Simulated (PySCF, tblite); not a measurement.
Isomers of C6H5NO, one GFN2-xTB conformer each. Single-point energies are computed at PBE0/pcSseg-1 (PySCF, gas phase, no added dispersion term), electronic only.

**Question.** Rank them by PBE0/pcSseg-1 energy, lowest first (kcal/mol).
A. `[O:1]=[N:2][c:3]1[cH:4][cH:5][cH:6][cH:7][cH:8]1` with O1–N2–C3–C4 180°
B. `CC(=O)C#CCC#N`

**Answer.** A (0.0), B (10.4).

As drawn, the lower has an aromatic ring and an N–O linkage, which the higher lacks; the higher has a C=O bond, a C≡N group and a C≡C bond, which the lower lacks. GFN2-xTB itself gives, in the same order: 0.3, 0.0. GFN2-xTB puts CC(=O)C#CCC#N lowest instead.

**Question.** Which frontier levels, dipoles and rotational constants go with these structures?

**Answer.** 
```json
{"SMILES": "O=Nc1ccccc1", "HOMO (eV, PBE0/pcSseg-1)": "-6.48", "LUMO (eV)": "-2.93", "dipole (D)": "4.12", "A, B, C (MHz)": "5328, 1651, 1260"}
{"SMILES": "CC(=O)C#CCC#N", "HOMO (eV, PBE0/pcSseg-1)": "-8.04", "LUMO (eV)": "-1.89", "dipole (D)": "1.13", "A, B, C (MHz)": "5367, 875.4, 759.8"}
```

**Question.** What happens when harmonic zero-point energies from GFN2-xTB frequencies are added?

**Answer.** 
```
       SMILES  ZPE (kcal/mol)  electronic (kcal/mol)  with ZPE (kcal/mol)
  O=Nc1ccccc1            58.7                    0.0                  0.0
CC(=O)C#CCC#N            56.8                   10.4                  8.5
```

The zero-point energies span 1.9 kcal/mol. The order is unchanged.

Wall-clock times with 13 atoms in the input, where recorded: PBE0/pcSseg-1 NMR shielding in PySCF (2 runs), 12 to 25 s each. They ran on one thread of AMD EPYC 9R45 (where recorded). The times give a sense of scale. Some hosts were shared with other jobs.
